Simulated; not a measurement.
Results of a calculation; reference values are marked as such.
Task: Species: Pa. Configuration: [Rn] 5f2.5 6d0.5 7s2 (fractional occupations, a model configuration). Level of theory: scalar-relativistic Kohn-Sham, r2SCAN, spin-polarised, spherical densities, finite nucleus; open shells are filled with parallel spins first (spin-orbit coupling, left out, can overturn this in heavy ions); meta-GGA in the generalised Kohn-Sham scheme; Fermi nuclear charge, rms radius 5.6995 fm (a radial shooting solver on a logarithmic mesh with Libxc functionals). Some entries of the table are withheld. Estimate them.

| orbital | occ. | eigenvalue (eV) | <r> (bohr) | <1/r> (bohr^-1) |
|---|---|---|---|---|
| 1s down | 1 | -113015.5 | 0.01388 | 120.2 |
| 1s up | 1 | -113015.5 | 0.01388 | 120.2 |
| 2s up | 1 | -21077.91 | 0.05826 | 28.35 |
| 2s down | 1 | -21077.91 | 0.05826 | 28.35 |
| 2p up | 3 | -17583.35 | 0.05413 | 23.82 |
| 2p down | 3 | -17583.35 | 0.05413 | 23.82 |
| 3s up | 1 | -5314.400 | 0.1502 | 10.47 |
| 3s down | 1 | -5314.149 | 0.1502 | 10.47 |
| 3p up | 3 | -4337.849 | 0.1542 | 9.190 |
| 3p down | 3 | -4337.590 | 0.1542 | 9.191 |
| 3d up | 5 | -3471.860 | 0.1403 | 8.528 |
| 3d down | 5 | -3471.663 | 0.1403 | 8.528 |
| 4s up | 1 | -1350.996 | 0.3258 | 4.558 |
| 4s down | 1 | -1350.863 | 0.3259 | 4.557 |
| 4p up | 3 | -1030.629 | 0.3502 | 4.027 |
| 4p down | 3 | -1030.536 | 0.3502 | 4.027 |
| 4d up | 5 | -700.8470 | 0.3640 | 3.635 |
| 4d down | 5 | -700.7377 | 0.3641 | 3.635 |
| 4f up | 7 | -350.1080 | 0.3624 | 3.285 |
| 4f down | 7 | -349.8882 | 0.3623 | 3.285 |
| 5s up | 1 | -297.1255 | 0.6847 | 2.032 |
| 5s down | 1 | -296.3565 | 0.6837 | 2.036 |
| 5p up | 3 | -199.2895 | 0.7699 | 1.758 |
| 5p down | 3 | -198.1716 | 0.7684 | 1.763 |
| 5d up | 5 | -93.7416 | 0.9096 | 1.452 |
| 5d down | 5 | -92.2219 | 0.9073 | 1.457 |
| 6s up | 1 | -46.1821 | 1.523 | 0.8637 |
| 6s down | 1 | -44.5729 | 1.530 | 0.8585 |
| 6p up | 3 | -22.7909 | 1.876 | 0.6878 |
| 6p down | 3 | -21.4143 | 1.888 | 0.6827 |
| 7s up | 1 | -4.2217 | 4.175 | 0.2994 |
| 7s down | 1 | -3.7388 | 4.437 | 0.2803 |
| 6d up | 0.5 | -2.2935 | 3.381 | 0.3858 |
| 5f up | 2.5 | -1.5339 | 1.681 | (1) |
| 6d down | 0 | -1.3436 | 3.682 | 0.3585 |
| 7p up | 0 | -1.0948 | 6.012 | 0.2065 |
| 7p down | 0 | -0.8321 | 5.858 | 0.2076 |

Result: 
(1) 5f up <1/r> (bohr^-1): 0.8304

The calculation behind this took 0.32 s (wall time) on one thread (processor not recorded).
